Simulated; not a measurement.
Consider the formal exchange of groups at a C–C bond: `CCCF` + `FCBr` → `FCC(F)Br` + `CC`.

Gas-phase electronic energies from the program, PBE0-D4/def2-TZVP geometries. CBS: MP2 limit from def2 TZ/QZ plus the TZ coupled-cluster correction, frozen cores. This one scheme is used for every species. Functionals use def2-TZVPP. B3LYP here is the variant with VWN-RPA as its local correlation; programs differ in this. For Br outer-core shells are correlated without core-valence functions, which leaves a few kJ/mol of doubt a bond. Scalar relativity is left out up to krypton. One conformer a species, not always the lowest.

(1) Is it downhill or uphill in electronic energy at CCSD(T)/CBS, and by how much? (Estimate.)

(2) What do these levels give: PBE-D4, r2SCAN-D4, ωB97X-V, ωB97M-V, PBE, r2SCAN, PBE0, B3LYP, MP2/def2-TZVPP, CCSD(T)/def2-TZVPP, HF/def2-QZVPP, CCSD/CBS(def2)? (Best estimate.)

Largest T1 diagnostic among the species: 0.010.

Results:

(1) The calculation gave: Nearly level: ΔE = -0.02 eV.

(2) Computed: PBE-D4 -0.02, r2SCAN-D4 -0.04, ωB97X-V -0.02, ωB97M-V -0.02, PBE -0.01, r2SCAN -0.03, PBE0 -0.01, B3LYP 0.00, MP2/def2-TZVPP -0.02, CCSD(T)/def2-TZVPP -0.02, HF/def2-QZVPP 0.02, CCSD/CBS(def2) -0.01 eV.

In def2-TZVPP, CCSD(T) changes the Hartree–Fock value by −0.03 eV (the triples alone add −0.01 eV) and MP2 changes it by −0.04 eV.

Wall times of runs on species here (5 to 11 atoms): PBE-D4/def2-TZVPP single point (4 runs), 0.75 to 1.7 s each on 2 to 4 threads; CCSD(T)/def2-QZVPP single point, 4.8 min on 2 threads. They ran on AMD EPYC 7B13 or Intel Xeon Platinum 8175M (where recorded). Some hosts were shared, so the times are rough. The program was a development build.
